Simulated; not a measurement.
The structure below was handed to an optimiser as a first guess. C3H8Ge2 (intended: SMILES [GeH3][CH2][C]1=[CH][GeH2]1), positions of Ge1 and C2 exchanged.

```xyz
13

Ge     0.9337     0.1664    -0.7947
C      1.7996    -0.8341     0.6307
C     -0.4746     0.4627    -0.4115
C     -1.4536     1.4749    -0.0378
Ge    -2.1204    -0.2107    -0.0509
H      1.0308    -2.1593     0.8659
H      1.7847     0.0089     1.9312
H      3.2633    -1.1446     0.2271
H      1.4802     1.1174    -0.9613
H      0.9445    -0.4342    -1.7273
H     -1.6561     2.5248     0.1417
H     -3.1292    -0.3242    -1.2221
H     -2.4028    -0.6479     1.4090
```
Charge 0, spin multiplicity 1.

Calculation: PBE0/def2-TZVP, restricted as run.

After 17 energy evaluations the energy has fallen by 1549.0 kJ/mol and it settles, with no atom migrating, into the isomer that the exchange set up, SMILES [CH3][GeH2][C]1=[CH][GeH2]1. Against the start: Newly counted as bonds: C2–H6 (1.55 → 1.09 Å), C2–H7 (1.55 → 1.09 Å), C2–H8 (1.55 → 1.09 Å). The end point (C1): minimum.

Final geometry:
```xyz
13

Ge     1.1497     0.1865    -0.7088
C      1.9356    -0.9380     0.6791
C     -0.7113     0.5087    -0.2976
C     -1.5486     1.5155    -0.1042
Ge    -2.4967    -0.1208     0.1055
H      1.3793    -1.8725     0.7607
H      1.9045    -0.4262     1.6417
H      2.9740    -1.1680     0.4373
H      1.8941     1.5355    -0.8087
H      1.2178    -0.5273    -2.0725
H     -1.4964     2.5988    -0.1158
H     -3.3877    -0.6432    -1.0218
H     -2.8144    -0.6489     1.5051
```

The intended structure (SMILES [GeH3][CH2][C]1=[CH][GeH2]1) lies 28.01 kJ/mol higher at this level. The multiplicity was held at 1; other spin states were not compared, and one may lie lower. Bonds are judged by distance (1.2 times the sum of covalent radii, 1.32 for bridging hydrogen, 1.5 where pieces are held stiffly; atoms across a flat four-ring of two O, N, S or halogen bridges, and doubly bridged s-block atoms, are not joined).
